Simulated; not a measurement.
`CSB(Cl)Cl` + `N=C=O` → `O=C=NB(Cl)Cl` + CH₃SH at 600 K and 1 bar (ligand exchange at a B–S bond).

Calculated with an electronic-structure code (gas phase, PBE0-D4/def2-TZVP geometries, no zero-point term in ΔE). CCSD(T)/CBS adds triple-zeta CCSD(T) − MP2 to the extrapolated MP2 energy (def2 sets, frozen cores). This one scheme is used for every species. Each species was taken in one conformer, which may not be the lowest.

| species | CCSD(T)/CBS energy (Eh) | H − E (kJ/mol) | S (J/(mol·K)) |
| --- | --- | --- | --- |
| `CSB(Cl)Cl` | -1382.09730 | 174.7 | 425.5 |
| `N=C=O` | -168.51995 | 83.3 | 274.5 |
| `O=C=NB(Cl)Cl` | -1112.39409 | 102.4 | 413.7 |
| CH₃SH | -438.22835 | 152.3 | 296.8 |

H − E and S are ideal-gas, rigid-rotor, harmonic terms from PBE0-D4/def2-TZVP, for one conformer and one mirror image of each species. 1 Eh = 2625.50 kJ/mol, R = 8.31446 J/(mol·K).

**Question.** By hand: ΔE, ΔH, ΔS and ΔG.

**Answer.** ΔE = (-1112.39409) + (-438.22835) − (-1382.09730) − (-168.51995) = -0.00519 Eh = -13.6 kJ/mol. Δ(H − E) = 102.4 + 152.3 − 174.7 − 83.3 = -3.3, so ΔH = -16.9 kJ/mol. ΔS = 413.7 + 296.8 − 425.5 − 274.5 = 10.5 J/(mol·K). ΔG = -16.9 − 600 × (10.5)/1000 = -23.2 kJ/mol.

**Question.** By hand: the equilibrium constant, and the temperature at which ΔG would vanish if ΔH and ΔS stayed fixed.

**Answer.** log₁₀ K = −ΔG/(RT ln 10) = 2.0. ΔH and −TΔS have one sign here, so there is no such temperature.

TΔS isn't small against ΔH here. A doubt of 5 kJ/mol in ΔE shifts log₁₀ K by 0.4 here. Other conformers and mirror images would add mixing entropy, several J/(mol·K) or more a flexible species. Modes under 60 cm⁻¹, often nearly free rotors, make the harmonic entropy too high. These are equilibria of isolated gas molecules and say nothing of rates. Largest T1 diagnostic: 0.018 (customary marks: 0.02 for closed shells, 0.045 for open ones).

ΔS is within the doubt of such terms, so its sign, and with it that verdict, could turn.

Wall-clock times of runs on species here (4 to 8 atoms): PBE0-D4/def2-TZVP relaxation (4 runs), 2.7 to 45 s each; PBE0-D4/def2-TZVP vibrational analysis (4 runs), 7.5 to 97 s each. They ran on 2 to 4 threads of Arm Neoverse V2 or Intel Xeon 6975P-C (where recorded). Some hosts were shared with other jobs. The program was a development build.
